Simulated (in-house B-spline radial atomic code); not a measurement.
Configurations of Rf⁴⁺, with energies counted from [Rn] 5f14. Method: Dirac-Hartree-Fock, average of configuration, Fermi nucleus of rms radius 5.95324 fm. Calculated with an all-electron radial atomic-structure program (B-spline basis). Energies include first-order Breit, QED and recoil terms.

Occupations are held fixed; configurations that lie above the ionisation limit could autoionise.

| configuration | E - E(ref) (eV) | highest orbital | its <r> (bohr) |
| --- | --- | --- | --- |
| [Rn] (5f5/2)5 (5f7/2)8 (7g9/2)1 | 57.122 | 7g9/2 | 12.53 |
| [Rn] (5f5/2)5 (5f7/2)8 (9f7/2)1 | 57.305 | 9f7/2 | 13.82 |
| [Xe] 4f14 5d10 5f14 6s2 (6p1/2)2 (6p3/2)3 (6g7/2)1 | 63.222 | 6g7/2 | 8.686 |
| [Xe] 4f14 5d10 5f14 6s2 (6p1/2)2 (6p3/2)3 (10p1/2)1 | 64.035 | 10p1/2 | 11.61 |
| [Xe] 4f14 5d10 5f14 6s2 (6p1/2)2 (6p3/2)3 (10f7/2)1 | 67.524 | 10f7/2 | 18.44 |
| [Xe] 4f14 5d10 5f14 6s2 (6p1/2)1 (6p3/2)4 (8f5/2)1 | 85.958 | 8f5/2 | 9.859 |
| [Xe] 4f14 (5d3/2)4 (5d5/2)5 5f14 6s2 6p6 (8f7/2)1 | 210.6 | 8f7/2 | 9.86 |

(1) Order these further configurations by energy, lowest first.
A. [Xe] 4f14 5d10 5f14 6s2 (6p1/2)2 (6p3/2)3 (10d5/2)1
B. [Rn] (5f5/2)6 (5f7/2)7 (8d3/2)1
C. [Xe] (4f5/2)6 (4f7/2)7 5d10 5f14 6s2 6p6 (9p3/2)1
D. [Xe] (4f5/2)5 (4f7/2)8 5d10 5f14 6s2 6p6 (10p3/2)1
E. [Xe] 4f14 (5d3/2)4 (5d5/2)5 5f14 6s2 6p6 (6g7/2)1

(2) How far above the reference does [Xe] 4f14 5d10 5f14 6s2 (6p1/2)1 (6p3/2)4 (9d3/2)1 lie?

(3) How far above the reference does [Rn] (5f5/2)6 (5f7/2)7 8s1 lie?

## Answers

(1) B (47.551 eV), A (65.937 eV), E (210.36 eV), C (727.23 eV), D (753.25 eV).

(2) 85.837 eV; its least bound orbital is 9d3/2 with <r> = 10.38 bohr.

(3) 39.198 eV; its least bound orbital is 8s1/2 with <r> = 4.724 bohr.

Run times: 15 timed runs behind this needed 1.9 to 2.1 s of wall time each (median 2 s), on one thread (processor not recorded).
